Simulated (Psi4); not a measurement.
C8H9, charge +1, singlet, geometry from GFN2-xTB (a state made from the parent by changing its charge); PBE0/STO-3G run with Psi4.

Psi4 was given this input:
```
memory 2 GB

molecule {
1 1
C    -2.84464279    0.04649701    0.04060644
C    -1.48483725    0.02225562    0.02242319
C    -0.76721335   -1.12416684   -0.46941049
C     0.59476820   -1.13705917   -0.48473511
C     1.33864793   -0.02942992   -0.01831570
C     2.80491693   -0.04042694   -0.03932069
C     0.64740215    1.10710817    0.46627047
C    -0.71265377    1.14338300    0.49109166
H    -3.42911114   -0.79014362   -0.31122033
H    -3.38924429    0.90372228    0.40659655
H    -1.33265729   -1.97290228   -0.82446482
H     1.12585374   -2.00167110   -0.85463579
H     3.21163936   -1.01549099   -0.29212431
H     3.20888197    0.29839456    0.91641367
H     3.16210023    0.68717761   -0.77495889
H     1.22144110    1.95096191    0.82007961
H    -1.23723184    2.01098602    0.86265594
}

set {
  basis sto-3g
  scf_type pk
  puream true
  d_convergence 1e-8
  dft_radial_points 99
  dft_spherical_points 590
}

energy('pbe0')
print_variables()
```

Q: What does Psi4 print? Leave out banner, timings and long lists.

A: 
```
   => Loading Basis Set <=

    Name: STO-3G
    Role: ORBITAL
    Keyword: BASIS

         ---------------------------------------------------------
                                   SCF
               by Justin Turney, Rob Parrish, Andy Simmonett
                          and Daniel G. A. Smith
                              RKS Reference
         ---------------------------------------------------------

  ==> Geometry <==

    Molecular point group: c1
    Full point group: C1

    Geometry (in Angstrom), charge = 1, multiplicity = 1:

       Center              X                  Y                   Z               Mass
    ------------   -----------------  -----------------  -----------------  -----------------
         C           -2.820641907840     0.047167784896     0.040118627740    12.000000000000
         C           -1.460836367840     0.022926394896     0.021935377740    12.000000000000
         C           -0.743212467840    -1.123496065104    -0.469898302260    12.000000000000
         C            0.618769082160    -1.136388395104    -0.485222922260    12.000000000000
         C            1.362648812160    -0.028759145104    -0.018803512260    12.000000000000
         C            2.828917812160    -0.039756165104    -0.039808502260    12.000000000000
         C            0.671403032160     1.107778944896     0.465782657740    12.000000000000
         C           -0.688652887840     1.144053774896     0.490603847740    12.000000000000
         H           -3.405110257840    -0.789472845104    -0.311708142260     1.007825032230
         H           -3.365243407840     0.904393054896     0.406108737740     1.007825032230
         H           -1.308656407840    -1.972231505104    -0.824952632260     1.007825032230
         H            1.149854622160    -2.001000325104    -0.855123602260     1.007825032230
         H            3.235640242160    -1.014820215104    -0.292612122260     1.007825032230
         H            3.232882852160     0.299065334896     0.915925857740     1.007825032230
         H            3.186101112160     0.687848384896    -0.775446702260     1.007825032230
         H            1.245441982160     1.951632684896     0.819591797740     1.007825032230
         H           -1.213230957840     2.011656794896     0.862168127740     1.007825032230

  Running in c1 symmetry.

  Rotational constants: A =      0.17626  B =      0.05205  C =      0.04048 [cm^-1]
[...]
   @RKS iter   8:  -305.91762254732572   -9.44760e-09   1.65430e-06 DIIS
   @RKS iter   9:  -305.91762255149683   -4.17111e-09   2.32059e-07 DIIS
   @RKS iter  10:  -305.91762255157045   -7.36122e-11   8.02207e-08 DIIS
   @RKS iter  11:  -305.91762255157863   -8.18545e-12   1.85246e-08 DIIS
   @RKS iter  12:  -305.91762255157897   -3.41061e-13   1.12154e-08 DIIS
   @RKS iter  13:  -305.91762255157920   -2.27374e-13   6.05862e-10 DIIS
  Energy and wave function converged.

  ==> Post-Iterations <==

   Electrons on quadrature grid:
      Ntotal   =   56.0000030337 ; deviation = 3.034e-06

    Orbital Energies [Eh]
    ---------------------

    Doubly Occupied:

[...]
      28A     -0.434118

    Virtual:

[...]
    Final Occupation by Irrep:
              A
    DOCC [    28 ]
    NA   [    28 ]
    NB   [    28 ]

  @RKS Final Energy:  -305.91762255157920

   => Energetics <=

    Nuclear Repulsion Energy =            332.6383731823449352
    One-Electron Energy =               -1059.8841726683813249
    Two-Electron Energy =                 456.2285544289436530
    DFT Exchange-Correlation Energy =     -34.9003774944864489
    Empirical Dispersion Energy =           0.0000000000000000
    VV10 Nonlocal Energy =                  0.0000000000000000
    Total Energy =                       -305.9176225515791998

Computation Completed

Properties will be evaluated at   0.000000,   0.000000,   0.000000 [a0]

Properties computed using the SCF density matrix

 Multipole Moments:

 ------------------------------------------------------------------------------------
     Multipole            Electronic (a.u.)      Nuclear  (a.u.)        Total (a.u.)
 ------------------------------------------------------------------------------------

 L = 1.  Multiply by 2.5417464519 to convert [e a0] to [Debye]
 Dipole X            :         -3.4189390            2.5852406           -0.8336984
 Dipole Y            :         -0.0123675            0.0722521            0.0598846
 Dipole Z            :          0.0521712           -0.0525439           -0.0003727
 Magnitude           :                                                    0.8358465

 ------------------------------------------------------------------------------------

  Variable Map:
  ----------------------------------------------------------------------------
[...]
  Array Variable Map:
  ----------------------------------------------------------------------------
[...]
[...]
```
